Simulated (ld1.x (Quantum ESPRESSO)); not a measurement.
# Varying the PAW potential for astatine

Base potential:

```json
{
  "Element": "At (Z = 85)",
  "Generator": "ld1.x (Quantum ESPRESSO) 7.5",
  "Type": "PAW",
  "Functional": "PBE",
  "Relativity": "non-relativistic",
  "Frozen core": "[Xe] 4f14",
  "Valence charge": "17",
  "Reference configuration": "5d10 6s1.5 6p5.5",
  "Partial waves": "6s (bound): rcut 1.90, rcutus 2.10 bohr; 6s channel at 0.3 Ry: rcut 1.90, rcutus 2.10 bohr; 6p (bound): rcut 2.05, rcutus 2.35 bohr; 6p channel at -0.2 Ry: rcut 2.05, rcutus 2.35 bohr; 5d (bound): rcut 1.50, rcutus 1.60 bohr; 5d channel at -2.95 Ry: rcut 1.50, rcutus 1.60 bohr",
  "Local potential": "all-electron potential smoothed inside 1.25 bohr (lloc = -2)",
  "Core correction": "a·sin(br)/r model core, default radius (ld1.x builds one for every PAW set, though the input has nlcc=.false.)",
  "Augmentation charge": "BESSEL, radius 1.45 bohr"
}
```

Cutoffs, loose and tight: the cutoffs (Ry, on a coarse ladder) from which the occupation-weighted sum of valence levels, in a spherical-Bessel basis at the reference potential, stays within 10 and 1 mRy of its value at 400 Ry. They do not see the model core or the augmentation charge, which bear on the density cutoff. Test errors are all-electron minus pseudo excitation energies from the reference, over the configurations 5d10 6s2 6p5; 5d10 6s2 6p4; 5d10 6s2 6p3; 5d9 6s2 6p5; 5d9 6s2 6p6; 5d10 6s1 6p6; 5d10 6s2 6p2. A dash means not determined; rows that change the core or the reference have their own tests. The largest error is taken over the tests solved by every variant that gives reliable tests at all: 5d10 6s2 6p3; 5d10 6s2 6p4; 5d10 6s2 6p5.

A true bound ghost makes a file unfit for plane-wave use even where its test errors are small: the radial tests pick states by their node count and pass the ghost by.

| change | outcome | cutoff, loose | cutoff, tight | bound ghosts | largest test error (meV) |
| --- | --- | --- | --- | --- | --- |
| base | generated | 55 Ry | 100 Ry | s | +0.7 |
| all radii but the core radius scaled by about 0.78 (s 1.64, p 1.84, d 1.24 bohr, rcut 1.48/1.60/1.18); local potential all-electron potential smoothed inside 0.98 bohr (lloc = -2); augmentation BESSEL, radius 1.14 bohr | failed: new_paw_hamiltonian: negative rho | – | – | – | – |
| all radii but the core radius scaled by about 0.86 (s 1.80, p 2.02, d 1.38 bohr, rcut 1.64/1.76/1.30); local potential all-electron potential smoothed inside 1.08 bohr (lloc = -2); augmentation BESSEL, radius 1.24 bohr | failed: new_paw_hamiltonian: negative rho | – | – | – | – |
| all radii but the core radius scaled by about 1.08 (s 2.28, p 2.54, d 1.72 bohr, rcut 2.06/2.22/1.62); local potential all-electron potential smoothed inside 1.36 bohr (lloc = -2); augmentation BESSEL, radius 1.56 bohr | generated | 50 Ry | 90 Ry | s | +1.8 |
| all radii but the core radius scaled by about 1.17 (s 2.46, p 2.74, d 1.88 bohr, rcut 2.22/2.40/1.76); local potential all-electron potential smoothed inside 1.46 bohr (lloc = -2); augmentation BESSEL, radius 1.70 bohr | generated | 40 Ry | 70 Ry | s | -1.5 |
| all radii but the core radius scaled by about 1.37 (s 2.88, p 3.22, d 2.20 bohr, rcut 2.60/2.82/2.06); local potential all-electron potential smoothed inside 1.72 bohr (lloc = -2); augmentation BESSEL, radius 1.98 bohr | generated | 25 Ry | 40 Ry | none | +4.5 |

Task: What comes out with this change to the base: all radii but the core radius scaled by about 1.28 (s 2.68, p 3.00, d 2.04 bohr, rcut 2.42/2.62/1.92); local potential all-electron potential smoothed inside 1.60 bohr (lloc = -2); augmentation BESSEL, radius 1.86 bohr?

Result: outcome: generated; cutoff, loose: 30 Ry; cutoff, tight: 50 Ry; bound ghosts: none; largest test error (meV): +5.4.

Reading the sweep of the scale of all radii but the core radius (base = 1) (base included, trends over the rows without a ghost): Bound ghosts are found at 1, 1.08, 1.17. The generation fails at 0.78, 0.86.

Timing: 7 timed runs behind this (2 unconverged or failed) lasted 0.12 to 1.6 s of wall time each (median 1.1 s), on one thread (processor not recorded).
